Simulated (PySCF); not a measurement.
Compound: [Pt(CN)(CO)3]-, C4NO3Pt (charge -1 and singlet state).
Cartesian coordinates in Å at the PBE0-D3(BJ)/def2-SVP level; atoms count from 1:
```xyz
9
C4NO3Pt angstrom
Pt    -0.0098   -0.0099   -0.1873
C      0.2867   -0.0086    1.9032
N      0.4485   -0.0084    3.0591
C      1.7800   -0.0069   -0.9252
O      2.8393   -0.0018   -1.3782
C     -1.0045    1.6169   -0.5206
O     -1.5979    2.5815   -0.7300
C     -1.0081   -1.6336   -0.5191
O     -1.6016   -2.5986   -0.7276
```

Computed at PBE0/pcSseg-1 (def2-TZVP on Pt) (PySCF, non-relativistic but for the core potentials past Kr), with Q(14N) = 0.02044 b, Q(17O) = −0.0256 b: N3, 14N (I = 1): χzz = -4.310 MHz, η = 0.000; O5, 17O (I = 5/2): χzz = 0.752 MHz, η = 0.706; O7, 17O (I = 5/2): χzz = 0.766 MHz, η = 0.680; O9, 17O (I = 5/2): χzz = 0.753 MHz, η = 0.681.

Question: Where would the pure quadrupole (NQR) lines of 14N at N3 fall for the rigid, isolated species?

Answer: From ν± = (3/4)|χ|(1 ± η/3) and ν0 = |χ|η/2: ν+ 3.233 MHz, ν− 3.233 MHz (nitrogen bonded to C).

Question: Where would the pure quadrupole (NQR) lines of 17O at O5 fall for the rigid, isolated species?

Answer: From the eigenvalues of H = χ/[4I(2I − 1)] × [3Iz² − I(I + 1) + η(Ix² − Iy²)], steps between neighbouring levels, labelled as for η = 0: ±1/2↔±3/2 0.162 MHz, ±3/2↔±5/2 0.209 MHz (oxygen bonded to C).

Question: Where would the pure quadrupole (NQR) lines of 17O at O7 fall for the rigid, isolated species?

Answer: From the eigenvalues of H = χ/[4I(2I − 1)] × [3Iz² − I(I + 1) + η(Ix² − Iy²)], steps between neighbouring levels, labelled as for η = 0: ±1/2↔±3/2 0.162 MHz, ±3/2↔±5/2 0.214 MHz (oxygen bonded to C).

Question: Where would the pure quadrupole (NQR) lines of 17O at O9 fall for the rigid, isolated species?

Answer: From the eigenvalues of H = χ/[4I(2I − 1)] × [3Iz² − I(I + 1) + η(Ix² − Iy²)], steps between neighbouring levels, labelled as for η = 0: ±1/2↔±3/2 0.160 MHz, ±3/2↔±5/2 0.210 MHz (oxygen bonded to C).

In a crystal, neighbours and librations shift these lines. Atoms past krypton carry effective core potentials; spin–orbit coupling is left out. The pcSseg-1 basis has no diffuse functions, a weakness for an anion. The basis is small and wasn't made for field gradients, so the couplings can be 20 % off.

Time and hardware: the PBE0/pcSseg-1 Pt:def2-TZVP NMR shielding run behind this (9 atoms in its input) took 93 s on one thread of Intel Xeon at 2.5 GHz, with a peak memory of 1.1 GiB. The host was shared with other jobs.
